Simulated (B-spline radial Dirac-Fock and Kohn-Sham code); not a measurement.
# Binding energies of Fm⁷¹⁺

System: fermium as Fm⁷¹⁺, configuration [Ar] 3d10 4s1; nuclear rms radius 5.8852 fm (A = 257).

Input of the calculation (task.json; shells as n, l, electrons):

```json
{"items": [{
  "Z": 100,
  "q": 71,
  "cfg": [[1, 0, 2], [2, 0, 2], [2, 1, 6], [3, 0, 2], [3, 1, 6], [3, 2, 10], [4, 0, 1]],
  "A": 257,
  "rrms": 5.8852,
  "do": ["binding"]
}]}
```

Launch: `python xray_run.py task.json out`

Model: ΔSCF Dirac-Fock with Breit, self-energy and vacuum polarisation, finite nucleus, configuration average. Program: an atomic code on a B-spline grid. Correlation energy is missing from these numbers. Energies are counted from the vacuum level. Subshells whose hole state is unreliable or did not converge are left out.

All terms are in eV, carry their sign (relaxation lowers the binding energy) and add up to the binding energy; ⟨r⟩ is the mean radius of the orbital in the initial state.

```
  subshell  −ε (Koopmans)  relaxation    Breit      QED  binding energy  ⟨r⟩ (bohr)
    K (1s)       147968.7      -65.44  -641.48  -347.09        146914.7       0.012
   L1 (2s)        32619.7      -24.15   -85.09   -61.29         32449.1       0.049
L2 (2p1/2)        31711.4      -27.72  -140.17    -7.84         31535.7       0.039
L3 (2p3/2)        25825.1      -20.98   -69.90    -8.88         25725.3       0.051
M2 (3p1/2)        11428.0       -4.62   -32.03    -2.55         11388.8       0.118
M3 (3p3/2)         9964.8       -3.16   -15.57    -2.78          9943.2       0.137
M4 (3d3/2)         9376.1       -4.74   -14.60     0.69               ?       0.117
M5 (3d5/2)         9091.6       -4.10   -10.14     0.03          9077.4       0.123
   N1 (4s)         5872.5       -0.31    -7.01    -5.27          5859.9       0.251
```

Task: Which binding energy belongs in the row of M4 (3d3/2)?

Result: 9357.4 eV, the sum of the terms in that row (to rounding).

For the deepest level, K (1s), the Breit terms make up -0.437 % of the binding energy, QED -0.236 % and orbital relaxation -0.045 %.

Going to the tabulated ground configuration of the next ion removes an electron from N1 (4s), computed at 5859.9 eV. NIST lists 5860 ± 60 eV as the ionisation energy of this species (theoretical), +0.06 eV from the computed value, within the stated uncertainty.
